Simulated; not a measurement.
Bi+, 82 electrons, occupied as [Hg] 6p2. Method: Dirac Kohn-Sham, B86b exchange with PBE correlation, spin-unpolarised, spherical densities, finite nucleus; open shells are shared between the two j in proportion to 2j + 1; Fermi nuclear charge, rms radius 5.5211 fm; computed with a radial shooting solver on a logarithmic mesh with Libxc functionals.

Unscreened Slater integrals over Kohn-Sham orbitals (hartree). Large and small components are both included. Empty in this configuration: 7s1/2.

integral             value
F0(6p3/2,6p3/2)    0.31191
F2(6p3/2,6p3/2)    0.16836
F0(6p3/2,6p1/2)    0.32927
G2(6p3/2,6p1/2)    0.17196
F0(6p3/2,6s1/2)    0.35267
G1(6p3/2,6s1/2)    0.20374
F0(6p3/2,5d5/2)    0.38791
F2(6p3/2,5d5/2)    0.11540
G1(6p3/2,5d5/2)   0.042136
G3(6p3/2,5d5/2)   0.036043
F0(6p3/2,7s1/2)    0.19611
G1(6p3/2,7s1/2)   0.029593
F0(6p1/2,6p1/2)    0.35103
F0(6p1/2,6s1/2)    0.38143
G1(6p1/2,6s1/2)    0.25194
F0(6p1/2,5d5/2)    0.43055
G3(6p1/2,5d5/2)   0.055154
F0(6p1/2,7s1/2)    0.19948
G1(6p1/2,7s1/2)   0.019675
F0(6s1/2,6s1/2)    0.42370
F0(6s1/2,5d5/2)    0.50184
G2(6s1/2,5d5/2)    0.10708
F0(6s1/2,7s1/2)    0.20407
G0(6s1/2,7s1/2)   0.010010
F0(5d5/2,5d5/2)    0.72220
F2(5d5/2,5d5/2)    0.37745
F4(5d5/2,5d5/2)    0.25221
F0(5d5/2,7s1/2)    0.21310
G2(5d5/2,7s1/2)  0.0096918
F0(7s1/2,7s1/2)    0.16246

Run time: the run behind this took 0.18 s of wall time on one thread (processor not recorded).
